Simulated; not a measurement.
Reaction (ligand exchange at the Al–C bond): `C#[C][Al]([Cl])[Cl]` + NH₃ → `[NH2][Al]([Cl])[Cl]` + acetylene

Isolated molecules relaxed with PBE0-D4/def2-TZVP; ΔE leaves out vibrations. CCSD(T)/CBS is the MP2 limit (def2-TZVPP, def2-QZVPP) plus CCSD(T) − MP2 in def2-TZVPP, frozen cores. This one scheme is used for every species. DFT in def2-TZVPP. B3LYP here is the variant with VWN-RPA as its local correlation; programs differ in this. Each species was taken in one conformer, which may not be the lowest.

`C#[C][Al]([Cl])[Cl]`:

```xyz
6

C     0.894    1.164    1.237
C     0.329    0.433    0.458
Al   -0.545   -0.708   -0.753
Cl    0.261   -2.561   -1.224
Cl   -2.331   -0.136   -1.642
H     1.393    1.809    1.925
```

NH₃:

Z-matrix (Å, degrees):
```
N
H 1 1.013
H 1 1.013 2 107.1
H 1 1.013 2 107.1 3 -114.5
```

`[NH2][Al]([Cl])[Cl]`:

Z-matrix (Å, degrees):
```
N
Al 1 1.747
H 1 1.006 2 124.4
H 1 1.006 2 124.4 3 -180.0
Cl 2 2.082 1 120.1 3 -0.0
Cl 2 2.082 1 120.1 3 -180.0
```

`C#C`:

Cartesian coordinates in Å:
```
C 0.404 0.157 0.412
C -0.404 -0.157 -0.412
H 1.124 0.436 1.146
H -1.124 -0.436 -1.146
```

Q: Is it downhill or uphill in electronic energy at CCSD(T)/CBS, and by how much? (An estimate is asked.)

A: the program gave: Downhill: ΔE = -0.35 eV.

Q: What do these levels give: r2SCAN-D4, CAM-B3LYP-D4, ωB97X-V, B2PLYP, r2SCAN, B3LYP, r2SCAN0, BHLYP, RPA@PBE/def2-TZVPP, HF/def2-TZVPP, CCSD/def2-TZVPP, HF/def2-QZVPP? (Best estimate.)

A: Computed: r2SCAN-D4 -0.35, CAM-B3LYP-D4 -0.42, ωB97X-V -0.38, B2PLYP -0.36, r2SCAN -0.35, B3LYP -0.37, r2SCAN0 -0.37, BHLYP -0.40, RPA@PBE/def2-TZVPP -0.30, HF/def2-TZVPP -0.39, CCSD/def2-TZVPP -0.36, HF/def2-QZVPP -0.39 eV.

Largest T1 diagnostic among the species: 0.013.

In def2-TZVPP, CCSD(T) changes the Hartree–Fock value by +0.05 eV (the triples alone add +0.02 eV) and MP2 changes it by +0.05 eV. From BLYP to BHLYP (50 % exact exchange), in def2-TZVPP and without D4, ΔE moves by −0.05 eV. Leaving LDA and LC-ωPBE aside and taking each functional with its dispersion term where it has one, the values, not all of them listed here, spread over 0.12 eV, from CAM-B3LYP-D4 to B97M-V. LDA lies −0.09 eV from PBE without D4.

Wall-clock times of runs on species here (4 to 6 atoms): PBE0-D4/def2-TZVPP single point (4 runs), 0.4 to 3.2 s each; CAM-B3LYP-D4/def2-TZVPP single point (4 runs), 0.4 to 3.9 s each; r2SCAN-D4/def2-TZVPP single point (4 runs), 0.65 to 6 s each; PBE0-D4/def2-TZVP relaxation (4 runs), 2.4 to 23 s each; MP2/def2-QZVPP single point (2 runs), 7 to 14 s each; PBE0-D4/def2-TZVP vibrational analysis (4 runs), 6 to 55 s each. They ran on 2 to 4 threads of AMD EPYC 7R13 or Arm Neoverse V2 (where recorded). Some hosts were shared, so the times are rough. The program was a development build.
